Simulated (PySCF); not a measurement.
**A computed series [M(HCN)]3+**

Computed with PySCF 2.14.0, PBE0, def2-SVP on the ligands, density fitting, scalar-relativistic core potentials, no spin-orbit coupling, vacuum. Each member is relaxed from one template within its symmetry. Distances are means of the shortest metal–ligand contacts, charges and spins Mulliken's; removal energies are rigid, with the ligand's formal charge and no counterpoise, so too large; for an anion taken off a cation in vacuum most of it is the attraction of opposite charges, and multiply charged cations can part far more cheaply with an electron moved from ligand to metal. lcecp potentials hold a fixed number of 4f electrons in the core, out of states, spins and gaps.

```csv
metal,basis on the metal,point group,M–HCN (Å),charge on M (e),removal of one HCN (eV),"strongest infrared band, degenerate modes summed (cm⁻¹)",unstable modes (below −25 cm⁻¹)
Y,def2-SVP with ECP28,C∞v,2.173,2.43,6.13,2135,0
Pm,lcecp-1-SVP with ECP50,C∞v,2.283,2.53,5.40,2147,0
Gd,lcecp-1-SVP with ECP53,C∞v,2.235,2.51,5.68,2143,0
Ho,lcecp-1-SVP with ECP56,C∞v,2.192,2.49,5.94,2141,0
Yb,lcecp-1-SVP with ECP59,C∞v,2.153,2.48,6.19,2140,0
Tl,def2-SVP with ECP60,C∞v,2.054,2.21,9.85,2152,0
Lr,Stuttgart RSC 1997 with ECP60,C∞v,2.153,2.51,6.39,2153,0
```

Q: A further member has point group C∞v, M–HCN (Å) 2.345, charge on M (e) 2.57, removal of one HCN (eV) 5.07, strongest infrared band, degenerate modes summed (cm⁻¹) 2153, unstable modes (below −25 cm⁻¹) 0. Which metal is it?

A: Ce, lcecp-1-SVP with ECP47. The answer isn't unique; the calculation gave this one.

From Ce to Yb the M–HCN distance shrinks by 0.19 Å, the lanthanide contraction, and the energy to remove one HCN rises by 1.12 eV.

One start shape was tried for each, so a minimum needn't be the lowest isomer.

Time and hardware: 32 timed runs behind this (inputs of 4 atoms) took 0.1 to 98 s of wall time each (median 12 s), on 2 threads of various Arm Neoverse and Intel Xeon processors. The hosts were shared with other jobs, which can slow a run.
